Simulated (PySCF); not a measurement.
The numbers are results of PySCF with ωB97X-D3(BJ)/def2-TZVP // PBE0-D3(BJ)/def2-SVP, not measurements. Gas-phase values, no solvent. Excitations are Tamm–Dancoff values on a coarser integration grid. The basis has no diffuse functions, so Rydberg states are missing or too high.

Reference species (SMILES): `c1ccc2occc2c1` (neutral, multiplicity 1).

- hole reorganisation energy (four-point) = 0.392 eV
- dipole moment = 0.70 D
- T1 excitation (TDA) = 3.72 eV

Changed species: `CC1(C)C=Cc2ccccc21` (E = C(C)(C); the reference has E = O).

**Question.** Give the shifts of the hole reorganisation energy (four-point), dipole moment and T1 excitation (TDA).

**Answer.** the hole reorganisation energy (four-point) falls by 0.029 eV, to 0.363 eV; the dipole moment decreases by 0.05 D, to 0.65 D; the T1 excitation (TDA) decreases by 0.33 eV, to 3.39 eV.
